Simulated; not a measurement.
Reaction (ligand exchange at a Ge–O bond): `[CH3][Ge]([OH])([OH])[Cl]` + CH₃OH → `C[O][Ge]([CH3])([OH])[Cl]` + H₂O

Gas-phase electronic energies from the program, PBE0-D4/def2-TZVP geometries. CCSD(T)/CBS is the MP2 limit (def2-TZVPP, def2-QZVPP) plus CCSD(T) − MP2 in def2-TZVPP, frozen cores. This one scheme is used for every species. For Ge outer-core shells are correlated without core-valence functions, which leaves a few kJ/mol of doubt a bond. Scalar relativity is left out up to krypton. Each species was taken in one conformer, which may not be the lowest.

```tsv
species	CCSD(T)/CBS(def2) energy (Eh)
`[CH3][Ge]([OH])([OH])[Cl]`	-2727.42264
CH₃OH	-115.61712
`C[O][Ge]([CH3])([OH])[Cl]`	-2766.66290
H₂O	-76.37941
```

**Question.** Work out ΔE.

**Answer.** ΔE = (-2766.66290) + (-76.37941) − (-2727.42264) − (-115.61712) = -0.00255 Eh = -0.07 eV.

Largest T1 diagnostic among the species: 0.011.

The D4 term adds −0.07 eV with B3LYP and −0.04 eV with PBE0; it sums over pairs of atoms, weighted by their polarisabilities, and B3LYP, whose exchange is more repulsive, gets the larger term. In def2-TZVPP, CCSD(T) changes the Hartree–Fock value by −0.10 eV (the triples alone add −0.02 eV) and MP2 changes it by −0.11 eV.

B3LYP here is the variant with VWN-RPA as its local correlation; programs differ in this.

Wall times of runs on species here (3 to 13 atoms): PBE0-D4/def2-TZVPP single point (4 runs), 0.2 to 7.5 s each on 2 to 4 threads, plus one NVIDIA H100 GPU for one of the runs; CCSD(T)/def2-QZVPP single point (2 runs), 1.4 to 87 s each on 2 threads. The processor was AMD EPYC 7R13 (where recorded). Some hosts and some GPUs were shared with other jobs. The program was a development build.
